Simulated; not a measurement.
`[OH][SnH]1[CH2][SiH2]1`, charge 0, multiplicity 1.

Give a relaxed structure at PBE0-D4/def2-TZVP. (An estimate is asked.)

Computed: 
Cartesian coordinates in Å:
```
O 1.585 0.106 -1.996
Sn -0.019 -0.574 -1.069
C -0.738 0.932 0.385
Si -0.138 -0.520 1.403
H 2.394 -0.216 -1.592
H -1.116 -1.026 -2.279
H -1.803 1.151 0.396
H -0.138 1.840 0.434
H 1.111 -0.352 2.188
H -1.138 -1.340 2.129
```
This is one stationary point; other conformers may exist.

Wall time of a run on this molecule: PBE0-D4/def2-TZVP vibrational analysis, 2.2 min. It ran on 4 threads of Arm Neoverse V1. Shared host; development build.
